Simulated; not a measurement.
Harmonic frequencies (cm⁻¹) at PBE0-D4/def2-TZVP from the program: 51, 126, 168, 293, 403, 536, 582, 641, 725, 780, 900, 906, 931, 1165, 1381, 1780, 2181, 2243, 2591, 2682, 2816.

Each molecule was computed in one conformer, which needn't be the lowest.

(1) Which molecule is it?
A. `O=CB[SiH3]`
B. `B[N]1[CH2][AlH]1`
C. `B[SiH2]C=O`
D. `O[SiH]1BC1`

Answers

(1) C.

Wall times of runs on species here: PBE0-D4/def2-TZVP vibrational analysis (4 runs), 92 s to 2.1 min each. They ran on 2 threads of Arm Neoverse V1 or Arm Neoverse V2. Shared hosts; development build.
